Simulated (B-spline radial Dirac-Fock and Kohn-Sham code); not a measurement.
**X-ray scattering factor of Gd³⁺**

System: gadolinium as Gd³⁺, [Xe] 4f6 5d1 (not the ground configuration).

These are calculated numbers from an atomic code on a B-spline grid; the model is relativistic Hartree-Fock (Dirac-Fock) wave functions, averaged over the configuration. f₀ is the Fourier transform of the spherical electron density, S the Waller-Hartree incoherent function, and s = sin θ/λ. The electron scattering factor follows from the Mott-Bethe formula f_e = 0.023934 Å⁻¹·(Z − f₀)/s².

```csv
s (Å⁻¹),f₀,S,f_e (Å)
0,61.000,0.000,–
0.05,60.318,0.718,35.252
0.1,58.409,2.574,13.382
0.15,55.619,4.967,8.915
0.2,52.361,7.442,6.964
0.25,48.988,9.826,5.749
0.3,45.738,12.091,4.856
0.35,42.735,14.229,4.155
0.4,40.018,16.218,3.587
0.45,37.573,18.033,3.123
0.5,35.364,19.676,2.741
0.6,31.502,22.548,2.161
0.7,28.205,25.072,1.748
0.8,25.375,27.396,1.444
0.9,22.985,29.567,1.212
1,21.008,31.601,1.029
1.1,19.398,33.504,0.882
1.2,18.087,35.271,0.763
1.4,16.075,38.366,0.585
1.6,14.481,40.876,0.463
1.8,13.031,42.901,0.377
2,11.642,44.574,0.313
2.5,8.622,47.822,0.212
3,6.614,50.253,0.153
3.5,5.487,52.142,0.114
4,4.829,53.641,0.089
5,3.897,55.826,0.058
6,3.057,57.262,0.041
```

f₀ starts at the number of electrons, 61, and has fallen to half at s ≈ 0.63 Å⁻¹. The sum of ⟨r²⟩ over the electrons is 37.69 bohr². For an ion f_e diverges as s goes to zero, because of the net charge.
